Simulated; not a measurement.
# Ligand exchange: Zr(CH3)4 + SiH2(CH3)(OH) → Zr(CH3)3(OH) + SiH2(CH3)2

Species: Zr(CH3)4, singlet; SiH2(CH3)(OH), singlet; Zr(CH3)3(OH), singlet; SiH2(CH3)2, singlet. The partners trade CH3 for OH: Zr–CH3 and Si–OH bonds give way to Zr–OH and Si–CH3.

Shapes, held fixed at every level: PBE0-D4/def2-TZVP. Flexible molecules stand in one conformer, not always the lowest. Programs: an electronic-structure code. Electronic energies: no zero-point or thermal term.

**Question.** Estimate ΔE of this reaction.

**Answer.** The highest level, CCSD(T)/def2-TZVPP, gives ΔE = -98.1 kJ/mol; the levels span -130.2 to -95.3. The column of differences is taken from that level and isn't an error. No measured value is set beside it here. For atoms past krypton def2 sets carry core potentials with scalar relativity. Outer-core shells of Zr are correlated, in sets that cover them unevenly.

```tsv
level	kind	ΔE (kJ/mol)	less CCSD(T)/def2-TZVPP
HF/def2-SVP	Hartree–Fock	-123.9	-25.8
HF/def2-TZVPP	Hartree–Fock	-96.9	+1.2
PBE0-D4/def2-TZVPP	global hybrid	-98.0	+0.1
r2SCAN0-D4/def2-TZVPP	global hybrid	-95.3	+2.8
B2PLYP/def2-TZVPP	double hybrid	-98.7	-0.6
CCSD/def2-SVP	coupled cluster or CI	-130.2	-32.1
CCSD(T)/def2-TZVPP	coupled cluster or CI	-98.1	0.0
```

Cost: 22 timed runs behind this (inputs of 9 to 17 atoms) took 1.9 s to 2.1 min of wall time each (median 4.7 s), on 2 threads of AMD EPYC 7R13 (where recorded), plus one NVIDIA H100 GPU for 10 of the runs. Some hosts and some GPUs were shared with other jobs. The program was a development build.
